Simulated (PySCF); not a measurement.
PySCF input file for CH8Ge2, SMILES [CH3][GeH2][GeH3], PBE/def2-TZVP. Geometry: PBE-D3(BJ)/def2-SVP. The structure, methyldigermane, was generated by enumeration.

```python
import numpy as np
from pyscf import gto, scf, dft, lo
from pyscf.data import radii
from pyscf.prop.polarizability import rks as pol

mol = gto.M(
    atom='''
    C    -1.17414511   -2.06304040    0.00000000
    Ge    0.44536347   -0.93573413   -0.00000000
    Ge   -0.14085814    1.43044284   -0.00000000
    H    -0.89273218   -3.13408922   -0.00000000
    H    -1.78503629   -1.85533347   -0.89960282
    H    -1.78503629   -1.85533346    0.89960282
    H     1.30589568   -1.25370618    1.25652216
    H     1.30589568   -1.25370618   -1.25652215
    H    -0.98554050    1.78382366   -1.25520730
    H    -0.98554051    1.78382365    1.25520730
    H     1.12279431    2.33208494    0.00000001
    ''',
    basis='def2-TZVP',
    charge=0,
    spin=0,
    symmetry=True,
    max_memory=1600,
    verbose=4,
)
mf = dft.RKS(mol, xc='pbe').density_fit(auxbasis='def2-universal-jkfit')
mf.grids.level = 3
mf.conv_tol = 1e-10
mf.max_cycle = 100
mf.kernel()
mf.analyze()

dm = mf.make_rdm1()
dma, dmb = (dm[0], dm[1]) if dm.ndim == 3 else (dm / 2, dm / 2)
S, Zs, sl = mol.intor('int1e_ovlp'), mol.atom_charges(), mol.aoslice_by_atom()[:, 2:]
def atom_sum(d, blocks=sl):
    return np.array([d[p0:p1].sum() for p0, p1 in blocks])
pop = {'Mulliken': (atom_sum(np.diag(dma @ S)), atom_sum(np.diag(dmb @ S)))}
for name, c in (('lowdin', lo.orth_ao(mol, 'lowdin', pre_orth_ao=None)), ('meta_lowdin', lo.orth_ao(mol, 'meta_lowdin'))):
    c = S @ c
    pop[name] = (atom_sum(np.diag(c.T @ dma @ c)), atom_sum(np.diag(c.T @ dmb @ c)))
orbo = mf.mo_coeff[:, mf.mo_occ > 0]
c = S @ lo.vec_lowdin(lo.iao.iao(mol, orbo), S)
ref = lo.iao.reference_mol(mol).aoslice_by_atom()[:, 2:]
pop['IAO'] = (atom_sum(np.diag(c.T @ dma @ c), ref), atom_sum(np.diag(c.T @ dmb @ c), ref))
for name, (a, b) in pop.items():
    print(name, 'charges', (Zs - a - b).round(4), 'spin', (a - b).round(4))
PS, RS = (dma + dmb) @ S, (dma - dmb) @ S
mayer = np.array([[(PS[a:b, c:d] * PS[c:d, a:b].T + RS[a:b, c:d] * RS[c:d, a:b].T).sum() for c, d in sl] for a, b in sl])
c = S @ lo.orth_ao(mol, 'lowdin', pre_orth_ao=None)
wa, wb = c.T @ dma @ c, c.T @ dmb @ c
wiberg = np.array([[2 * (wa[a:b, e:f]**2 + wb[a:b, e:f]**2).sum() for e, f in sl] for a, b in sl])
for i in range(mol.natm):
    for j in range(i):
        if max(mayer[i, j], wiberg[i, j]) > 0.1:
            print(f'bond order {mol.atom_symbol(j)}{j + 1}-{mol.atom_symbol(i)}{i + 1}: Mayer {mayer[i, j]:.3f}, Wiberg (Lowdin) {wiberg[i, j]:.3f}')
# multipoles about the centre of nuclear charge
Zn = np.array([gto.charge(mol.atom_pure_symbol(i)) for i in range(mol.natm)])
O = Zn @ mol.atom_coords() / Zn.sum()
R = mol.atom_coords() - O
with mol.with_common_orig(O):
    r, rr = mol.intor('int1e_r'), mol.intor('int1e_rr').reshape(3, 3, mol.nao, mol.nao)
dip = (Zs @ R - np.einsum('xij,ij->x', r, dma + dmb)) * 2.541746473
q2 = np.einsum('a,ax,ay->xy', Zs, R, R) - np.einsum('xyij,ij->xy', rr, dma + dmb)
quad = (1.5 * q2 - 0.5 * np.trace(q2) * np.eye(3)) * 1.3450342
print('dipole / D', dip.round(4), 'traceless quadrupole (Buckingham) / D A', quad.round(4))
# charges fitted to the electrostatic potential on shells of 1.4 to 2.0 van der Waals radii
rv = radii.VDW[Zn]
leb = dft.LebedevGrid.MakeAngularGrid(50)[:, :3]
pts = np.vstack([p for s in (1.4, 1.6, 1.8, 2.0) for i in range(mol.natm) for p in [mol.atom_coord(i) + s * rv[i] * leb]
                 for p in [p[(np.linalg.norm(p[:, None] - mol.atom_coords(), axis=2) >= s * rv - 1e-6).all(1)]]])
A = 1 / np.linalg.norm(pts[:, None] - mol.atom_coords(), axis=2)
V = A @ Zs - np.hstack([np.einsum('gij,ij->g', mol.intor('int1e_grids', grids=p), dma + dmb) for p in np.array_split(pts, 40)])
n = mol.natm
esp = np.linalg.solve(np.block([[A.T @ A, np.ones((n, 1))], [np.ones((1, n)), np.zeros((1, 1))]]), np.r_[A.T @ V, mol.charge])[:n]
print('ESP charges', esp.round(4))
p = pol.Polarizability(mf)
p.max_cycle_cphf = 60
try:
    alpha = p.polarizability()
except RuntimeError as err:
    print('polarisability failed:', err)
```

It prints:

```
[...]
MO #97 (A' #64), energy= 1.07385414320131 occ= 0
MO #98 (A' #65), energy= 1.08526147784786 occ= 0
MO #99 (A' #66), energy= 1.11949191705125 occ= 0
MO #100 (A" #34), energy= 1.13029900595063 occ= 0
MO #101 (A' #67), energy= 1.14906664890792 occ= 0
MO #102 (A' #68), energy= 1.19562958398329 occ= 0
MO #103 (A" #35), energy= 1.27902175609184 occ= 0
MO #104 (A' #69), energy= 1.28000990217631 occ= 0
MO #105 (A' #70), energy= 1.3161709260229 occ= 0
MO #106 (A" #36), energy= 1.41292036110027 occ= 0
MO #107 (A' #71), energy= 1.41490158287288 occ= 0
MO #108 (A' #72), energy= 1.43530625025986 occ= 0
MO #109 (A" #37), energy= 1.44702951568209 occ= 0
MO #110 (A' #73), energy= 1.45816094479552 occ= 0
MO #111 (A" #38), energy= 1.50031623919709 occ= 0
MO #112 (A' #74), energy= 1.5283822917517 occ= 0
MO #113 (A' #75), energy= 1.7030842704595 occ= 0
MO #114 (A' #76), energy= 1.73407771304705 occ= 0
MO #115 (A" #39), energy= 1.74626575969283 occ= 0
MO #116 (A' #77), energy= 1.76055030532748 occ= 0
MO #117 (A" #40), energy= 1.79291282158157 occ= 0
MO #118 (A' #78), energy= 1.80255833814012 occ= 0
MO #119 (A' #79), energy= 1.81116439591525 occ= 0
MO #120 (A" #41), energy= 1.82076324702804 occ= 0
MO #121 (A" #42), energy= 1.85029055828293 occ= 0
MO #122 (A' #80), energy= 1.85604005520884 occ= 0
MO #123 (A" #43), energy= 1.87415427137916 occ= 0
MO #124 (A" #44), energy= 1.89348673363361 occ= 0
MO #125 (A' #81), energy= 1.91202522943293 occ= 0
MO #126 (A' #82), energy= 1.96959914556073 occ= 0
MO #127 (A' #83), energy= 2.13777516753649 occ= 0
MO #128 (A" #45), energy= 2.17229555713237 occ= 0
MO #129 (A' #84), energy= 2.17459604194482 occ= 0
MO #130 (A' #85), energy= 2.2119071716098 occ= 0
MO #131 (A" #46), energy= 2.23324796171158 occ= 0
MO #132 (A' #86), energy= 2.23892560748991 occ= 0
MO #133 (A' #87), energy= 2.27430253706901 occ= 0
MO #134 (A" #47), energy= 2.28786435790554 occ= 0
MO #135 (A" #48), energy= 2.30279121565932 occ= 0
MO #136 (A' #88), energy= 2.32123120153781 occ= 0
MO #137 (A' #89), energy= 2.43172200655651 occ= 0
MO #138 (A" #49), energy= 2.46918574047144 occ= 0
MO #139 (A' #90), energy= 2.47357369307977 occ= 0
MO #140 (A" #50), energy= 2.48494317844473 occ= 0
MO #141 (A' #91), energy= 2.53516921702299 occ= 0
MO #142 (A' #92), energy= 2.55530977886021 occ= 0
MO #143 (A" #51), energy= 2.56412355413144 occ= 0
MO #144 (A' #93), energy= 2.60560067666408 occ= 0
MO #145 (A' #94), energy= 2.67128939563038 occ= 0
MO #146 (A" #52), energy= 2.7133781416802 occ= 0
MO #147 (A" #53), energy= 2.72090653228819 occ= 0
MO #148 (A' #95), energy= 2.73612809807565 occ= 0
MO #149 (A' #96), energy= 2.74838271000408 occ= 0
MO #150 (A' #97), energy= 2.78673492783836 occ= 0
MO #151 (A' #98), energy= 2.86602200378972 occ= 0
MO #152 (A" #54), energy= 2.87796468704018 occ= 0
MO #153 (A' #99), energy= 2.91226219730948 occ= 0
MO #154 (A" #55), energy= 2.9461729928593 occ= 0
MO #155 (A" #56), energy= 3.02054928409128 occ= 0
MO #156 (A' #100), energy= 3.03509645556778 occ= 0
MO #157 (A' #101), energy= 3.18071383318457 occ= 0
MO #158 (A' #102), energy= 3.22274844390369 occ= 0
MO #159 (A" #57), energy= 3.23237975666625 occ= 0
MO #160 (A" #58), energy= 3.24274658276722 occ= 0
MO #161 (A" #59), energy= 3.48540156269483 occ= 0
MO #162 (A' #103), energy= 3.49151148590083 occ= 0
MO #163 (A' #104), energy= 3.49386175559546 occ= 0
MO #164 (A' #105), energy= 3.75129067042429 occ= 0
MO #165 (A" #60), energy= 4.09968249038751 occ= 0
MO #166 (A' #106), energy= 4.1070736437926 occ= 0
MO #167 (A" #61), energy= 4.22772080739879 occ= 0
MO #168 (A' #107), energy= 4.23829974912183 occ= 0
MO #169 (A" #62), energy= 4.25094144843605 occ= 0
MO #170 (A' #108), energy= 4.26309145512884 occ= 0
MO #171 (A' #109), energy= 4.49762608051565 occ= 0
MO #172 (A' #110), energy= 4.69916458767383 occ= 0
MO #173 (A' #111), energy= 5.40027079125572 occ= 0
MO #174 (A' #112), energy= 5.73705354979544 occ= 0
MO #175 (A' #113), energy= 21.8304862316896 occ= 0
 ** Mulliken pop on meta-lowdin orthogonal AOs  **
 ** Mulliken pop  **
pop of  0 C 1s            1.99985
pop of  0 C 2s            1.08590
pop of  0 C 3s            0.00166
pop of  0 C 4s            0.00172
pop of  0 C 5s            0.00011
pop of  0 C 2px           1.15025
pop of  0 C 2py           1.14227
pop of  0 C 2pz           1.13587
pop of  0 C 3px           0.00130
pop of  0 C 3py           0.00178
pop of  0 C 3pz           0.00131
pop of  0 C 4px           0.00015
pop of  0 C 4py           0.00039
pop of  0 C 4pz           0.00029
pop of  0 C 3dxy          0.00056
pop of  0 C 3dyz          0.00037
pop of  0 C 3dz^2         0.00077
pop of  0 C 3dxz          0.00065
pop of  0 C 3dx2-y2       0.00032
pop of  0 C 4dxy          0.00005
pop of  0 C 4dyz          0.00003
pop of  0 C 4dz^2         0.00007
pop of  0 C 4dxz          0.00033
pop of  0 C 4dx2-y2       0.00032
pop of  0 C 4f-3          0.00039
pop of  0 C 4f-2          0.00002
pop of  0 C 4f-1          0.00022
pop of  0 C 4f+0          0.00001
pop of  0 C 4f+1          0.00099
pop of  0 C 4f+2          0.00002
pop of  0 C 4f+3          0.00018
pop of  1 Ge 1s           1.99998
pop of  1 Ge 2s           1.99965
pop of  1 Ge 3s           1.99892
pop of  1 Ge 4s           1.19270
pop of  1 Ge 5s           0.00246
pop of  1 Ge 6s           0.00112
pop of  1 Ge 2px          1.99995
pop of  1 Ge 2py          1.99995
pop of  1 Ge 2pz          1.99995
pop of  1 Ge 3px          1.99980
pop of  1 Ge 3py          1.99980
pop of  1 Ge 3pz          1.99982
pop of  1 Ge 4px          0.80119
pop of  1 Ge 4py          0.83425
pop of  1 Ge 4pz          0.88065
pop of  1 Ge 5px          0.00536
pop of  1 Ge 5py          0.00562
pop of  1 Ge 5pz          0.00577
pop of  1 Ge 6px          0.00016
pop of  1 Ge 6py          0.00015
pop of  1 Ge 6pz          0.00014
pop of  1 Ge 3dxy         1.99872
pop of  1 Ge 3dyz         1.99894
pop of  1 Ge 3dz^2        1.99876
pop of  1 Ge 3dxz         1.99857
pop of  1 Ge 3dx2-y2      1.99891
pop of  1 Ge 4dxy         0.00166
pop of  1 Ge 4dyz         0.00065
pop of  1 Ge 4dz^2        0.00252
pop of  1 Ge 4dxz         0.00328
pop of  1 Ge 4dx2-y2      0.00243
pop of  1 Ge 5dxy         0.00050
pop of  1 Ge 5dyz         0.00024
pop of  1 Ge 5dz^2        0.00100
pop of  1 Ge 5dxz         0.00067
pop of  1 Ge 5dx2-y2      0.00106
pop of  1 Ge 6dxy         0.00032
pop of  1 Ge 6dyz         0.00047
pop of  1 Ge 6dz^2        0.00025
pop of  1 Ge 6dxz         0.00043
pop of  1 Ge 6dx2-y2      0.00049
pop of  1 Ge 4f-3         0.00045
pop of  1 Ge 4f-2         0.00004
pop of  1 Ge 4f-1         0.00021
pop of  1 Ge 4f+0         0.00004
pop of  1 Ge 4f+1         0.00084
pop of  1 Ge 4f+2         0.00005
pop of  1 Ge 4f+3         0.00016
pop of  2 Ge 1s           1.99998
pop of  2 Ge 2s           1.99965
pop of  2 Ge 3s           1.99892
pop of  2 Ge 4s           1.21764
pop of  2 Ge 5s           0.00274
pop of  2 Ge 6s           0.00115
pop of  2 Ge 2px          1.99995
pop of  2 Ge 2py          1.99995
pop of  2 Ge 2pz          1.99995
pop of  2 Ge 3px          1.99982
pop of  2 Ge 3py          1.99981
pop of  2 Ge 3pz          1.99982
pop of  2 Ge 4px          0.88878
pop of  2 Ge 4py          0.90621
pop of  2 Ge 4pz          0.88421
pop of  2 Ge 5px          0.00627
pop of  2 Ge 5py          0.00624
pop of  2 Ge 5pz          0.00633
pop of  2 Ge 6px          0.00013
pop of  2 Ge 6py          0.00017
pop of  2 Ge 6pz          0.00013
pop of  2 Ge 3dxy         1.99867
pop of  2 Ge 3dyz         1.99895
pop of  2 Ge 3dz^2        1.99874
pop of  2 Ge 3dxz         1.99858
pop of  2 Ge 3dx2-y2      1.99893
pop of  2 Ge 4dxy         0.00186
pop of  2 Ge 4dyz         0.00060
pop of  2 Ge 4dz^2        0.00247
pop of  2 Ge 4dxz         0.00286
pop of  2 Ge 4dx2-y2      0.00206
pop of  2 Ge 5dxy         0.00053
pop of  2 Ge 5dyz         0.00027
pop of  2 Ge 5dz^2        0.00094
pop of  2 Ge 5dxz         0.00076
pop of  2 Ge 5dx2-y2      0.00120
pop of  2 Ge 6dxy         0.00057
pop of  2 Ge 6dyz         0.00053
pop of  2 Ge 6dz^2        0.00022
pop of  2 Ge 6dxz         0.00026
pop of  2 Ge 6dx2-y2      0.00026
pop of  2 Ge 4f-3         0.00054
pop of  2 Ge 4f-2         0.00006
pop of  2 Ge 4f-1         0.00020
pop of  2 Ge 4f+0         0.00002
pop of  2 Ge 4f+1         0.00096
pop of  2 Ge 4f+2         0.00002
pop of  2 Ge 4f+3         0.00022
pop of  3 H 1s            0.86183
pop of  3 H 2s            0.00375
pop of  3 H 3s            0.00232
pop of  3 H 2px           0.00017
pop of  3 H 2py           0.00053
pop of  3 H 2pz           0.00003
pop of  4 H 1s            0.86411
pop of  4 H 2s            0.00369
pop of  4 H 3s            0.00234
pop of  4 H 2px           0.00027
pop of  4 H 2py           0.00009
pop of  4 H 2pz           0.00036
pop of  5 H 1s            0.86411
pop of  5 H 2s            0.00369
pop of  5 H 3s            0.00234
pop of  5 H 2px           0.00027
pop of  5 H 2py           0.00009
pop of  5 H 2pz           0.00036
pop of  6 H 1s            1.04156
pop of  6 H 2s            0.00282
pop of  6 H 3s            0.00039
pop of  6 H 2px           0.00054
pop of  6 H 2py           0.00013
pop of  6 H 2pz           0.00111
pop of  7 H 1s            1.04156
pop of  7 H 2s            0.00282
pop of  7 H 3s            0.00039
pop of  7 H 2px           0.00054
pop of  7 H 2py           0.00013
pop of  7 H 2pz           0.00111
pop of  8 H 1s            1.02973
pop of  8 H 2s            0.00289
pop of  8 H 3s            0.00037
pop of  8 H 2px           0.00053
pop of  8 H 2py           0.00015
pop of  8 H 2pz           0.00113
pop of  9 H 1s            1.02973
pop of  9 H 2s            0.00289
pop of  9 H 3s            0.00037
pop of  9 H 2px           0.00053
pop of  9 H 2py           0.00015
pop of  9 H 2pz           0.00113
pop of  10 H 1s           1.02546
pop of  10 H 2s           0.00300
pop of  10 H 3s           0.00035
pop of  10 H 2px          0.00115
pop of  10 H 2py          0.00062
pop of  10 H 2pz          0.00004
 [note: PySCF takes these on meta-Lowdin orbitals]
 ** Mulliken atomic charges  **
charge of    0C =     -0.52815
charge of    1Ge =      0.26098
charge of    2Ge =      0.07088
charge of    3H =      0.13136
charge of    4H =      0.12914
charge of    5H =      0.12914
charge of    6H =     -0.04655
charge of    7H =     -0.04655
charge of    8H =     -0.03481
charge of    9H =     -0.03481
charge of   10H =     -0.03063
Dipole moment(X, Y, Z, Debye): -0.50220, -0.69621,  0.00000
Mulliken charges [-4.633e-01  7.830e-02 -3.290e-02  1.430e-01  1.417e-01  1.417e-01
 -5.600e-03 -5.600e-03 -3.000e-04 -3.000e-04  3.400e-03] spin [0. 0. 0. 0. 0. 0. 0. 0. 0. 0. 0.]
lowdin charges [-0.5214  0.2198  0.1601  0.1282  0.1278  0.1278 -0.0447 -0.0447 -0.0515
 -0.0515 -0.05  ] spin [0. 0. 0. 0. 0. 0. 0. 0. 0. 0. 0.]
meta_lowdin charges [-0.5281  0.261   0.0709  0.1314  0.1291  0.1291 -0.0466 -0.0466 -0.0348
 -0.0348 -0.0306] spin [0. 0. 0. 0. 0. 0. 0. 0. 0. 0. 0.]
IAO charges [-0.6565  0.3509  0.1464  0.1597  0.1571  0.1571 -0.0699 -0.0699 -0.0599
 -0.0599 -0.0551] spin [0. 0. 0. 0. 0. 0. 0. 0. 0. 0. 0.]
bond order C1-Ge2: Mayer 0.933, Wiberg (Lowdin) 1.223
bond order Ge2-Ge3: Mayer 0.920, Wiberg (Lowdin) 1.187
bond order C1-H4: Mayer 0.950, Wiberg (Lowdin) 0.915
bond order C1-H5: Mayer 0.949, Wiberg (Lowdin) 0.917
bond order C1-H6: Mayer 0.949, Wiberg (Lowdin) 0.917
bond order Ge2-H7: Mayer 0.924, Wiberg (Lowdin) 0.921
bond order Ge2-H8: Mayer 0.924, Wiberg (Lowdin) 0.921
bond order Ge3-H9: Mayer 0.926, Wiberg (Lowdin) 0.960
bond order Ge3-H10: Mayer 0.926, Wiberg (Lowdin) 0.960
bond order Ge3-H11: Mayer 0.929, Wiberg (Lowdin) 0.961
dipole / D [-0.5022 -0.6962  0.    ] traceless quadrupole (Buckingham) / D A [[-0.2638  1.5399  0.    ]
 [ 1.5399  0.2317 -0.    ]
 [ 0.     -0.      0.0321]]
ESP charges [-0.6025  0.4061 -0.073   0.1609  0.1658  0.1658 -0.0992 -0.0992 -0.0052
 -0.0052 -0.0141]
Isotropic polarizability 83.0415382709
Polarizability anisotropy 25.4592352303
```

The calculation finished and met its thresholds.

Cost: roughly 120 core-seconds.
